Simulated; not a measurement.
Question: All-electron atom: Ac65+ in [Ar] 3d6 (the NIST ground configuration). All-electron calculation, Dirac Kohn-Sham, BLYP, spin-unpolarised, spherical densities, finite nucleus; open shells fill j = l - 1/2 first; Fermi nuclear charge, rms radius 5.6697 fm. Program: a radial shooting solver on a logarithmic mesh with Libxc functionals.

Spin-orbit splittings of the eigenvalues, e(l+1/2) - e(l-1/2), with zeta = 2 splitting/(2l+1) and mean radii in bohr:

shell  occ.  splitting (eV)  zeta (eV)  <r> j=l-1/2  <r> j=l+1/2
2p        6            3280       2187      0.04810      0.05778
3p        6               ?          ?       0.1397       0.1553
3d        6           175.6      70.25       0.1331       0.1377

Estimate the 3p splitting.

Answer: 818.7 eV (zeta = 545.8 eV).

The run behind this took 0.07 s of wall time on one thread (processor not recorded).
